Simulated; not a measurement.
Input (B3LYP-D3(BJ)/def2-TZVP):

Input:
```yaml
crystal:
  periodic: [false, false, false]
  atoms:
    - {symbol: Cl, position_ang: [1.10731944, 0.00047962, 0.01735463]}
    - {symbol: Br, position_ang: [-1.03825660, 0.03306720, 0.00053194]}
basis:
  gaussian:
    orbitals: def2-TZVP
hamiltonian:
  xc: b3lyp
  dispersion: d3bj
total_charge: -1
magnetization: {spin_polarized: true, initial_magnetization: 1}
relax: {f_tol: 0.002, max_steps: 150}
```

End of the output:

```
the calculation of the forces begins
reference -82572.66304127 eV, -3034.4893970054 hartree; 27, 26 occupied and 58, 59 virtual orbitals, 583 factors
relax step   4: F+E_penalty+E_count = -82572.72399245 eV  Δ(F+E_penalty+E_count) = +8.586e-4 eV  max|allowed force component| = 2.626e-1 eV/Å  Δτ_max = 0.0897 Å  (34 SCF iters, rejected (line search))
these checks for a lower state are left out or cut short: starts, cluster_reference, orbital_swaps, neighbouring_geometries, increment
integrals: 0.03 GiB planned
583 factors; integrals over basis functions are off by at most 6.2e-4 eV
mean field: 0.39 GiB planned
mean field -82572.67453516 eV, -3034.4898193980 hartree, gradient 2.5e-5 eV, S^2 0.753029; 0 other end points of the search recorded, 0 dependent functions left out
the calculation of the forces begins
reference -82572.67470660 eV, -3034.4898256986 hartree; 27, 26 occupied and 58, 59 virtual orbitals, 583 factors
relax step   5: F+E_penalty+E_count = -82572.73429491 eV  Δ(F+E_penalty+E_count) = -9.444e-3 eV  max|allowed force component| = 4.112e-2 eV/Å  Δτ_max = 0.0384 Å  (35 SCF iters, accepted)
these checks for a lower state are left out or cut short: starts, cluster_reference, orbital_swaps, neighbouring_geometries, increment
integrals: 0.03 GiB planned
583 factors; integrals over basis functions are off by at most 6.4e-4 eV
mean field: 0.39 GiB planned
mean field -82572.67465418 eV, -3034.4898237721 hartree, gradient 1.6e-5 eV, S^2 0.753008; 0 other end points of the search recorded, 0 dependent functions left out
the calculation of the forces begins
reference -82572.67482518 eV, -3034.4898300563 hartree; 27, 26 occupied and 58, 59 virtual orbitals, 583 factors
relax step   6: F+E_penalty+E_count = -82572.73464149 eV  Δ(F+E_penalty+E_count) = -3.466e-4 eV  max|allowed force component| = 1.930e-3 eV/Å  Δτ_max = 0.0080 Å  (29 SCF iters, accepted)
integrals: 0.03 GiB planned
583 factors; integrals over basis functions are off by at most 6.4e-4 eV
mean field: 0.39 GiB planned
mean field evaluation 64: about -82572.6746 eV, gradient 5.2e-2 eV
mean field -82572.67465418 eV, -3034.4898237721 hartree, gradient 1.6e-5 eV, S^2 0.753008; 2 other end points of the search recorded, 0 dependent functions left out
the calculation of the forces begins
reference -82572.67482518 eV, -3034.4898300563 hartree; 27, 26 occupied and 58, 59 virtual orbitals, 583 factors
Total energy: -82572.73481249 eV, -3034.4920345492 hartree
Atom 0 at     1.452676    -0.004766     0.020062 Å, force    -0.001930     0.000029    -0.000015 eV/Å
Atom 1 at    -1.383613     0.038313    -0.002176 Å, force     0.001930    -0.000029     0.000015 eV/Å
Dipole moment:    -0.473560     0.007193    -0.003713 e Å
```
